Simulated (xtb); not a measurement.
Relaxation of Be(Me) (intended: SMILES [Be][CH3]; positions of Be1 and C2 exchanged). Method: GFN2-xTB (xtb).

```bash
xtb start.xyz --gfn 2 --chrg 0 --uhf 1 --ohess vtight --cycles 600 --iterations 500
```

```xyz
5

Be    -0.024079     0.087247     0.002305
C      0.435779    -1.593748    -0.027520
H      0.810908     0.761597    -0.187786
H     -0.444222     0.403388     0.957847
H     -0.778450     0.341598    -0.744752
```

Output:

```
   -------------------------------------------------
          |                Calculation Setup                |
           -------------------------------------------------

          program call               : xtb start.xyz --gfn 2 --chrg 0 --uhf 1 --ohess vtight --cycles 600 --iterations 500
          coordinate file            : start.xyz


           -------------------------------------------------
          |                 G F N 2 - x T B                 |
           -------------------------------------------------

        Reference                      10.1021/acs.jctc.8b01176
      * Hamiltonian:
        H0-scaling (s, p, d)           1.850000    2.230000    2.230000
        zeta-weighting                 0.500000
      * Dispersion:
        s8                             2.700000
        a1                             0.520000
        a2                             5.000000
        s9                             5.000000
      * Repulsion:
        kExp                           1.500000    1.000000
        rExp                           1.000000
      * Coulomb:
        alpha                          2.000000
        third order                    shell-resolved
        anisotropic                    true
        a3                             3.000000
        a5                             4.000000
        cn-shift                       1.200000
        cn-exp                         4.000000
        max-rad                        5.000000


          ...................................................
          :                      SETUP                      :
          :.................................................:
          :  # basis functions                  11          :
          :  # atomic orbitals                  11          :
          :  # shells                            7          :
          :  # electrons                         9          :
          :  max. iterations                   500          :
          :  Hamiltonian                  GFN2-xTB          :
          :  restarted?                      false          :
          :  GBSA solvation                  false          :
          :  PC potential                    false          :
          :  electronic temp.          300.0000000     K    :
          :  accuracy                    1.0000000          :
          :  -> integral cutoff          0.2500000E+02      :
          :  -> integral neglect         0.1000000E-07      :
          :  -> SCF convergence          0.1000000E-05 Eh   :
          :  -> wf. convergence          0.1000000E-03 e    :
          :  Broyden damping             0.4000000          :
          :  net charge                          0          :
          :  unpaired electrons                  1          :
          ...................................................

 iter      E             dE          RMSdq      gap      omega  full diag
   1      4.1361207  0.413612E+01  0.236E+01    1.44       0.0  T
   2      1.3486595 -0.278746E+01  0.239E+01    5.54       1.0  T
   3     -2.0361158 -0.338478E+01  0.104E+01    0.38       1.0  T
   4     -3.4851243 -0.144901E+01  0.114E+01    0.23       1.0  T
   5     -3.5387820 -0.536577E-01  0.109E+01    0.20       1.0  T
   6     -2.3473678  0.119141E+01  0.137E+01    1.45       1.0  T
   7     -2.9409068 -0.593539E+00  0.125E+01    1.18       1.0  T
   8     -2.0668394  0.874067E+00  0.143E+01    1.58       1.0  T
   9     -3.7684472 -0.170161E+01  0.688E+00    0.36       1.0  T
  10     -3.7500993  0.183479E-01  0.700E+00    0.36       1.0  T
  11     -3.2925217  0.457578E+00  0.974E+00    0.50       1.0  T
  12     -4.0307929 -0.738271E+00  0.148E+00    0.46       1.0  T
  13     -3.6413606  0.389432E+00  0.828E+00    0.66       1.0  T
  14     -4.0430799 -0.401719E+00  0.109E+00    0.39       1.0  T
  15     -4.0526448 -0.956481E-02  0.133E+00    0.41       1.0  T
  16     -4.0540752 -0.143047E-02  0.107E+00    0.40       1.0  T
  17     -4.0541701 -0.948187E-04  0.660E-01    0.38       1.0  T
  18     -4.0538644  0.305655E-03  0.578E-01    0.38       1.0  T
  19     -4.0544282 -0.563814E-03  0.365E-01    0.38       1.0  T
  20     -4.0551541 -0.725891E-03  0.151E-01    0.39       1.0  T
  21     -4.0552971 -0.142976E-03  0.561E-02    0.39       1.0  T
  22     -4.0553229 -0.257921E-04  0.170E-02    0.39       2.6  T
  23     -4.0553260 -0.310314E-05  0.939E-03    0.39       4.8  T
  24     -4.0553258  0.189697E-06  0.662E-03    0.39       6.8  T
  25     -4.0553259 -0.150417E-06  0.394E-03    0.39      11.3  T
  26     -4.0553261 -0.152755E-06  0.228E-04    0.39     195.8  T
  27     -4.0553261  0.117611E-09  0.258E-04    0.39     173.2  T

   *** convergence criteria satisfied after 27 iterations ***

         #    Occupation            Energy/Eh            Energy/eV
      -------------------------------------------------------------
         1        2.0000           -0.5897258             -16.0473
[...]
         7                         -0.1389494              -3.7810
         8                          0.0510849               1.3901
         9                          0.2455678               6.6822
        10                          0.2662207               7.2442
        11                          0.8383997              22.8140
      -------------------------------------------------------------
                  HL-Gap            0.1597729 Eh            4.3476 eV
             Fermi-level           -0.3002240 Eh           -8.1695 eV

     #   Z          covCN         q      C6AA      α(0)
     1   4 Be       1.727     0.478    14.272     8.797
     2   6 C        2.691    -0.267    35.290     9.722
     3   1 H        0.925     0.019     2.748     2.592
     4   1 H        0.886    -0.250    15.566     6.175
     5   1 H        0.925     0.020     2.726     2.582

 Mol. C6AA /au·bohr⁶  :        276.159934
 Mol. C8AA /au·bohr⁸  :       6444.469325
 Mol. α(0) /au        :         29.868804


Wiberg/Mayer (AO) data.
largest (>0.10) Wiberg bond orders for each atom

 ---------------------------------------------------------------------------
     #   Z sym  total        # sym  WBO       # sym  WBO       # sym  WBO
 ---------------------------------------------------------------------------
     1   4 Be   2.088 --     2 C    1.125     4 H    0.930
     2   6 C    3.092 --     1 Be   1.125     5 H    0.982     3 H    0.980
     3   1 H    1.000 --     2 C    0.980
     4   1 H    0.937 --     1 Be   0.930
Molecule has the following symmetry elements: (sigma)
It seems to be the Cs point group
     5   1 H    1.000 --     2 C    0.982
 ---------------------------------------------------------------------------

Topologies differ in total number of bonds
Writing topology from bond orders to xtbtopo.mol

molecular dipole:
                 x           y           z       tot (Debye)
 q only:       -0.048      -0.013       0.055
   full:        0.129      -0.114      -0.428       1.172
molecular quadrupole (traceless):
                xx          xy          yy          xz          yz          zz
 q only:        1.094       0.333       1.356       1.518      -0.779      -2.450
  q+dip:        1.165       0.447       0.364       1.049      -0.400      -1.529
   full:        2.124       0.695       1.933       2.559      -1.223      -4.058

           -------------------------------------------------
          |                Geometry Summary                 |
           -------------------------------------------------

      molecular mass/u    :       24.0467412
   center of mass at/Å    :       -0.0225695      -0.0063441       0.0245148
  moments of inertia/u·Å² :        0.1537538E+01   0.2305403E+02   0.2458932E+02
rotational constants/cm⁻¹ :        0.1096404E+02   0.7312228E+00   0.6855674E+00

 * 4 selected distances

     #   Z          #   Z                                           value/Å
     1   4 Be       2   6 C                                       1.6678640 (max)
     2   6 C        3   1 H                                       1.0851721
     1   4 Be       4   1 H                                       1.2787252
     2   6 C        5   1 H                                       1.0847594 (min)

 * 3 distinct bonds (by element types)

   Z      Z             #   av. dist./Å        max./Å        min./Å
   1 H    4 Be          1     1.2787252     1.2787252     1.2787252
   1 H    6 C           2     1.0849657     1.0851721     1.0847594
   4 Be   6 C           1     1.6678640     1.6678640     1.6678640

           -------------------------------------------------
          |               Frequency Printout                |
           -------------------------------------------------
 projected vibrational frequencies (cm⁻¹)
eigval :       -0.00    -0.00     0.00     0.00     0.00     0.00
eigval :      285.01   361.62   506.19   598.85   839.95  1460.73
eigval :     2058.36  3019.31  3024.28
 reduced masses (amu)
   1:  7.52   2:  5.71   3:  5.34   4:  6.89   5:  8.22   6:  8.97   7:  1.72   8:  2.59
   9:  4.41  10:  4.20  11:  8.91  12:  2.12  13:  1.96  14:  1.76  15:  1.82
 IR intensities (km·mol⁻¹)
   1:  0.97   2:  0.09   3:  1.62   4:  1.74   5:  0.53   6:  0.48   7:141.91   8:277.97
   9:516.32  10:240.65  11: 50.72  12:  6.31  13:319.25  14: 69.24  15: 76.90
 Raman intensities (Ä⁴*amu⁻¹)
   1:  0.00   2:  0.00   3:  0.00   4:  0.00   5:  0.00   6:  0.00   7:  0.00   8:  0.00
   9:  0.00  10:  0.00  11:  0.00  12:  0.00  13:  0.00  14:  0.00  15:  0.00
 output can be read by thermo (or use thermo option).
 writing <g98.out> molden fake output.
 recommended (thermochemical) frequency scaling factor: 1.0
           -------------------------------------------------
          |             Thermodynamic Functions             |
           -------------------------------------------------

cs  symmetry found (for desy threshold:  0.10E+00) used in thermo

          ...................................................
          :                      SETUP                      :
          :.................................................:
          :  # frequencies                           9      :
          :  # imaginary freq.                       0      :
          :  linear?                             false      :
          :  only rotor calc.                    false      :
          :  symmetry                               cs      :
          :  rotational number                       1      :
          :  scaling factor                  1.0000000      :
          :  rotor cutoff                   50.0000000 cm⁻¹ :
          :  imag. cutoff                  -20.0000000 cm⁻¹ :
          :.................................................:

    mode    ω/cm⁻¹     T·S(HO)/kcal·mol⁻¹    T·S(FR)/kcal·mol⁻¹   T·S(vib)
   ------------------------------------------------------------------------
       1    285.01    -0.44824 ( 99.91%)    -0.53987 (  0.09%)    -0.44833
   ------------------------------------------------------------------------

   temp. (K)  partition function   enthalpy   heat capacity  entropy
                                   cal/mol     cal/K/mol   cal/K/mol   J/K/mol
 298.15  VIB   1.92                  779.310      6.206      3.906
         ROT  0.226E+04              888.752      2.981     18.325
         INT  0.432E+04             1668.062      9.186     22.230
         TR   0.114E+27             1481.254      4.968     35.454
         TOT                        3149.3163    14.1545    57.6841   241.3504

       T/K    H(0)-H(T)+PV         H(T)/Eh          T*S/Eh         G(T)/Eh
   ------------------------------------------------------------------------
    298.15    0.501876E-02    0.327084E-01    0.274076E-01    0.530077E-02
   ------------------------------------------------------------------------

         :::::::::::::::::::::::::::::::::::::::::::::::::::::
         ::                  THERMODYNAMIC                  ::
         :::::::::::::::::::::::::::::::::::::::::::::::::::::
         :: total free energy          -4.241842231101 Eh   ::
         ::.................................................::
         :: total energy               -4.247142998955 Eh   ::
         :: zero point energy           0.027689598970 Eh   ::
         :: G(RRHO) w/o ZPVE           -0.022388831116 Eh   ::
         :: G(RRHO) contrib.            0.005300767854 Eh   ::
         :::::::::::::::::::::::::::::::::::::::::::::::::::::

optimized geometry written to: xtbopt.xyz


           -------------------------------------------------
          | TOTAL ENERGY               -4.247142998955 Eh   |
          | TOTAL ENTHALPY             -4.214434644964 Eh   |
          | TOTAL FREE ENERGY          -4.241842231101 Eh   |
          | GRADIENT NORM               0.000708730826 Eh/α |
          | HOMO-LUMO GAP               4.347641088471 eV   |
           -------------------------------------------------
```

The run did not return to Be–CH3: it ended as the isomer HBe–CH2, with one hydrogen on beryllium. The SCF iterations shown are those of the starting geometry; the bond orders, frequencies and final energies are those of HBe–CH2. xtb reports convergence, but the final gradient norm is 0.00071 Eh/bohr, above the vtight threshold.
